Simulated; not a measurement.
Input file for C₂H₅NOSi (`C1=NCO[SiH2]1`):

```yaml
crystal:
  periodic: [false, false, false]
  atoms:
    - {symbol: C, position_ang: [-0.865467, 0.453626, 0.798934]}
    - {symbol: N, position_ang: [-0.723159, -0.808541, 0.871618]}
    - {symbol: C, position_ang: [0.264736, -1.342900, -0.028565]}
    - {symbol: O, position_ang: [0.890511, -0.354423, -0.825463]}
    - {symbol: Si, position_ang: [0.306144, 1.155198, -0.496769]}
    - {symbol: H, position_ang: [-1.597179, 0.925866, 1.452380]}
    - {symbol: H, position_ang: [-0.225916, -2.076620, -0.677617]}
    - {symbol: H, position_ang: [1.022736, -1.864075, 0.566556]}
    - {symbol: H, position_ang: [1.354070, 2.074740, 0.016665]}
    - {symbol: H, position_ang: [-0.343377, 1.785933, -1.674739]}
basis:
  gaussian: {orbitals: def2-TZVPP}
correlation: {method: ccsd_t}
```

```sh
$ dft run in.yaml --threads 4 --pin off --events-out ev --progress --plain --max-ram 10444MiB
```

The program prints (abridged):

```
Functional definition: HF
1416 factors; integrals over basis functions are off by at most 8.6e-4 eV
mean field evaluation 1: about -13519.9816 eV, gradient 3.8e1 eV
mean field evaluation 2: about -13520.3395 eV, gradient 3.9e1 eV
mean field evaluation 4: about -13523.9662 eV, gradient 4.7e0 eV
mean field evaluation 8: about -13524.0501 eV, gradient 3.3e-1 eV
mean field -13524.05100640 eV, -496.9997075540 hartree, gradient 9.9e-6 eV, S^2 0.000000; 0 other end points of the search recorded, 0 dependent functions left out; unrestricted orbitals would lower it
9 core orbitals not correlated: weight in the atoms' cores, before any rotation towards them, 1.000 or more for the frozen orbitals, at most 0.000 for the correlated occupied ones
reference -13524.05100640 eV, -496.9997075540 hartree; 14, 14 occupied and 213, 213 virtual orbitals, 1416 factors
second order -23.63323015 eV of doubles, -0.00000000 eV of singles
cycle   1  -23.70671356 eV  change   -7.3e-2 eV  update   1.1e-1
cycle   2  -24.35559494 eV  change   -6.5e-1 eV  update   3.5e-2
cycle   3  -24.50498542 eV  change   -1.5e-1 eV  update   1.8e-2
cycle   4  -24.49047952 eV  change    1.5e-2 eV  update   4.6e-3
cycle   5  -24.48985003 eV  change    6.3e-4 eV  update   2.5e-3
cycle   6  -24.49149125 eV  change   -1.6e-3 eV  update   7.7e-4
cycle   7  -24.49118230 eV  change    3.1e-4 eV  update   3.9e-4
cycle   8  -24.49103542 eV  change    1.5e-4 eV  update   1.4e-4
cycle   9  -24.49106415 eV  change   -2.9e-5 eV  update   5.4e-5
cycle  10  -24.49105845 eV  change    5.7e-6 eV  update   1.7e-5
perturbative correction -1.08227021 eV, -0.0397726968 hartree
Total energy: -13549.62433506 eV, -497.9395100480 hartree
```

Hardware: 4 threads of an Arm Neoverse V2 on a shared host. Wall time 73 s, peak host memory 4.4 GiB.

The correlation energy is -25.573 eV, 4.2 % of it from (T); the T1 diagnostic reads 0.0135.
